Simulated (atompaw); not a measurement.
Rh (Z = 45): PAW (atompaw) pseudisation with PBEsol, scalar-relativistic reference atom.

| Quantity | Value |
| --- | --- |
| Element | rhodium (Rh) |
| Generator | atompaw 4.2.0.5 |
| Type | PAW |
| Functional | PBEsol |
| Relativity | scalar-relativistic |
| Frozen core | [Ar] 3d10 4s2 |
| Valence charge | 15 |
| Reference configuration | 4p6 4d8 5s0.75 5p0 (charge +0.25) |
| Partial waves | 5s (bound): rc 2.05 bohr; 5s channel at 0.45 Ry: rc 2.05 bohr; 4p (bound): rc 1.45 bohr; 5p (bound, empty): rc 2.25 bohr; 4d (bound): rc 2.25 bohr; 4d channel at 1.2 Ry: rc 2.25 bohr |
| Local potential | bessel scheme, radius 2.20 bohr |
| Core correction | smooth core density matched at 1.75 bohr |
| Augmentation charge | sinc compensation charge, radius 2.20 bohr; PAW radius 2.25 bohr; waves and projectors: modrrkj vanderbiltortho |

All-electron outer shells of the reference configuration (PBEsol, scalar-relativistic, ld1.x):

| shell | level (eV) | outermost node (bohr) | outermost maximum (bohr) |
| --- | --- | --- | --- |
| 3d | -302.38 | – | 0.29 |
| 4s | -84.22 | 0.47 | 0.88 |
| 4p | -52.18 | 0.47 | 0.94 |
| 4d | -7.74 | 0.46 | 1.15 |
| 5s | -5.85 | 1.19 | 2.60 |
| 5p | -2.00 | 1.35 | 3.60 |

Does the generator finish with these settings?

No. atompaw 4.2.0.5 stopped with "atompaw: The overlap operator has at least one negative eigenvalue!": the overlap operator built from these waves and projectors is not positive definite.

Cost: the atompaw run behind this lasted 5.2 s of wall time on one thread (processor not recorded).
